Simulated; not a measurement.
Ni4+, 24 electrons, occupied as [Ar] 3d6.

Calculated with a radial shooting solver on a logarithmic mesh with Libxc functionals: scalar-relativistic Kohn-Sham, HCTH/407, spin-polarised, spherical densities, point nucleus; open shells are filled with parallel spins first.

Energy parts (eV):
total: -41284.443
kinetic: 41854.994
electron-nucleus: -97582.208
Hartree: 16147.344
exchange-correlation: -1704.574

Orbitals (lengths in bohr, moments of r in powers of bohr; <r^-3> diverges for s and p1/2):
orbital,occ.,eigenvalue (eV),<r>,<r^-3>,<r^4>
1s up,1,-8271.979,0.05413,-,0.00003994
1s down,1,-8271.975,0.05413,-,0.00003994
2s up,1,-1049.812,0.2451,-,0.008747
2s down,1,-1046.730,0.2445,-,0.008656
2p up,3,-913.1543,0.2154,623.5,0.006567
2p down,3,-910.8708,0.2148,626.3,0.006480
3s up,1,-176.5292,0.7259,-,0.5830
3s down,1,-170.5121,0.7298,-,0.6008
3p up,3,-136.3981,0.7526,84.45,0.7419
3p down,3,-130.4314,0.7597,82.24,0.7845
3d up,5,-71.7188,0.8218,8.837,1.472
3d down,1,-65.9095,0.8565,8.376,1.849

The highest occupied level is 3d down at -65.909 eV. For comparison, the ionisation energy in NIST's Atomic Spectra Database is 76.1 eV (semi-empirical). In exact Kohn-Sham theory the highest level is minus the ionisation energy, but local and semilocal functionals leave it too shallow, through self-interaction and a potential that decays too fast; potentials with the right tail come closer.

The run behind this took 0.16 s of wall time on one thread (processor not recorded).
